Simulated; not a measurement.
Reaction 2 R1 → P1, each structure at its B3LYP-D3(BJ)/def2-TZVP stationary point, reached from a drawn start (curvature not checked).
R1, Cl2Zn (SMILES [Cl][Zn][Cl]) (charge 0, multiplicity 1):
| atom | x (Å) | y (Å) | z (Å) |
|---|---|---|---|
| Zn | 0.0000 | 0.0000 | -0.0002 |
| Cl | 2.0984 | -0.0037 | 0.0082 |
| Cl | -2.0984 | 0.0036 | -0.0080 |
P1, Cl4Zn2 (SMILES [Cl][Zn]1<-[Cl][Zn]([Cl])<-[Cl]1) (charge 0, multiplicity 1):
```csv
atom,x (Å),y (Å),z (Å)
Zn,1.5824,0.0047,-0.0036
Zn,-1.5824,-0.0047,0.0022
Cl,-0.0052,1.6916,-0.0166
Cl,0.0053,-1.6915,0.0116
Cl,3.7051,0.0120,-0.0036
Cl,-3.7051,-0.0120,0.0100
```

P less R. No zero-point or thermal terms; no spin–orbit coupling. One arrangement of each flexible species, with no search for the lowest.

Cores are frozen in the correlated methods.

The values were computed with an electronic-structure code (Gaussian basis) for Hartree–Fock, density functionals and correlated methods. Each number belongs to the level named beside it.

### Question
One of these levels gives -28.14 kcal/mol for the reaction energy. Which?
A) r2SCAN/def2-TZVPP
B) CCSD/def2-SVP
C) SVWN5/def2-TZVPP
D) HF/def2-TZVPP

### Answer
C, SVWN5/def2-TZVPP. The others give -19.90 (HF/def2-TZVPP), -24.41 (r2SCAN/def2-TZVPP), -31.94 (CCSD/def2-SVP)

The program is a quantum-chemistry and plane-wave code.
